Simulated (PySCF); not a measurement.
The multiplicity was assumed; other spin states weren't computed. The geometry has D4d symmetry (within 0.05 Å) and had no frequency check at the DFT level, so a distortion to lower symmetry isn't ruled out.

Delta-SCF ions had no search for a lower state. Excitations are Tamm–Dancoff values on a coarser integration grid. The basis has no diffuse functions, so Rydberg states are missing or too high.

C10Mn2O10 (charge 0, multiplicity 1)

Level of theory: TPSSh-D3(BJ)/def2-SVP // r2SCAN-D4/def2-SVP run with PySCF 2.14.0.

```json
{
  "HOMO": "-6.52 eV",
  "dipole_moment": "0.000 e·Å",
  "LUMO": "-2.64 eV",
  "HOMO–LUMO gap": "3.88 eV",
  "S1 excitation (TDA)": "3.65 eV",
  "S1 oscillator strength": "0.004",
  "T1 excitation (TDA)": "2.79 eV",
  "S1–T1 gap (TDA)": "0.86 eV",
  "vertical ionisation energy (Delta-SCF)": "8.33 eV",
  "total_energy": "-3434.5173 Ha",
  "cost": "very roughly 2.9 core-hours"
}
```

```xyz
22

Mn     0.0059    -0.0042     1.4497
Mn    -0.0058     0.0042    -1.4498
C      0.0134    -0.0094     3.2408
O      0.0184    -0.0129     4.3919
C     -0.0128     0.0093    -3.2409
O     -0.0172     0.0127    -4.3921
C      1.8393    -0.0075     1.2969
O      2.9858    -0.0097     1.2276
C      0.0089     1.8302     1.3097
O      0.0106     2.9772     1.2483
C     -1.8286     0.0000     1.3119
O     -2.9757     0.0025     1.2519
C      0.0013    -1.8377     1.2990
O     -0.0017    -2.9843     1.2310
C      1.2943     1.2978    -1.3059
O      2.1071     2.1069    -1.2419
C     -1.2992     1.3033    -1.2955
O     -2.1082     2.1157    -1.2250
C     -1.3050    -1.2901    -1.3030
O     -2.1176    -2.0992    -1.2373
C      1.2886    -1.2959    -1.3133
O      2.0980    -2.1088    -1.2540
```
